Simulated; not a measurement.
Consider the redistribution: `[SH][SnH3]` + `CO[SiH2]P` → `[PH2][SnH2][SH]` + `CO[SiH3]`.

Isolated molecules relaxed with PBE0-D4/def2-TZVP; ΔE leaves out vibrations. CCSD(T)/CBS adds triple-zeta CCSD(T) − MP2 to the extrapolated MP2 energy (def2 sets, frozen cores). Functionals use def2-TZVPP. def2 core potentials past Kr. For Sn outer-core shells are correlated without core-valence functions, which leaves a few kJ/mol of doubt a bond. One conformer a species, not always the lowest.

`[SH][SnH3]`:

Z-matrix (Å, degrees):
```
Sn
S 1 2.406
H 1 1.706 2 109.4
H 1 1.701 2 104.7 3 119.6
H 1 1.706 2 109.5 3 -120.9
H 2 1.343 1 93.9 3 59.9
```

`CO[SiH2]P`:

Cartesian coordinates in Å:
```
C 0.705 1.490 0.917
O 1.146 0.292 0.320
Si 0.267 -0.525 -0.802
P -1.701 -1.205 0.071
H -0.237 1.347 1.459
H 1.467 1.817 1.626
H 0.561 2.279 0.170
H 1.138 -1.636 -1.252
H -0.079 0.359 -1.953
H -1.173 -2.411 0.603
H -2.092 -1.805 -1.158
```

`[PH2][SnH2][SH]`:

Cartesian coordinates in Å:
```
P -1.440 -1.245 0.715
Sn 0.472 -0.058 -0.372
S 1.592 1.072 1.439
H -2.251 -0.078 0.696
H -1.940 -1.702 -0.536
H 0.026 1.130 -1.517
H 1.527 -1.200 -1.084
H 2.015 2.081 0.660
```

`CO[SiH3]`:

```xyz
9

C    -0.909   -0.717   -0.717
O    -0.699    0.214    0.319
Si    0.800    0.732    0.746
H    -0.536   -0.340   -1.677
H    -1.982   -0.892   -0.807
H    -0.417   -1.673   -0.504
H     0.611    1.696    1.854
H     1.482    1.390   -0.404
H     1.650   -0.409    1.190
```

```json
{"level": "r2SCAN-D4", "ΔE (kcal/mol)": "-3.3"}
{"level": "B2PLYP", "ΔE (kcal/mol)": "-4.7"}
{"level": "r2SCAN", "ΔE (kcal/mol)": "-3.4"}
{"level": "SCS-MP2/def2-TZVPP", "ΔE (kcal/mol)": "-5.2"}
{"level": "HF/def2-QZVPP", "ΔE (kcal/mol)": "-5.0"}
{"level": "MP2/def2-QZVPP", "ΔE (kcal/mol)": "-5.8"}
{"level": "HF/CBS(def2)", "ΔE (kcal/mol)": "-5.1"}
{"level": "CCSD/CBS(def2)", "ΔE (kcal/mol)": "-5.0"}
```

Problem. What does CCSD(T)/CBS give? (Estimate.)

Solution. Computed: -5.0 kcal/mol. The listed levels differ from it by 1.7, 0.3, 1.6, -0.2, 0.0, -0.8, -0.1, 0.0 kcal/mol.

Largest T1 diagnostic among the species: 0.013.

CCSD(T)/CBS has its own doubt, a few kJ/mol and more with outer-core shells, so smaller differences from it don't rank the levels.

Wall-clock times of runs on species here (6 to 11 atoms): PBE0-D4/def2-TZVPP single point (4 runs), 1 to 3.2 s each on 2 to 4 threads; r2SCAN-D4/def2-TZVPP single point (4 runs), 1.6 to 5 s each on 2 to 4 threads; MP2/def2-QZVPP single point (4 runs), 4.4 to 21 s each on 2 to 4 threads; PBE0-D4/def2-TZVP relaxation (4 runs), 5.5 to 50 s each on 2 to 4 threads; CCSD(T)/def2-TZVPP single point (4 runs), 7 to 78 s each on 2 to 4 threads; PBE0-D4/def2-TZVP vibrational analysis (3 runs), 25 s to 1.9 min each on 2 threads. They ran on AMD EPYC 7B13 or Intel Xeon Platinum 8259CL (where recorded). Some hosts were shared, so the times are rough. The program was a development build.
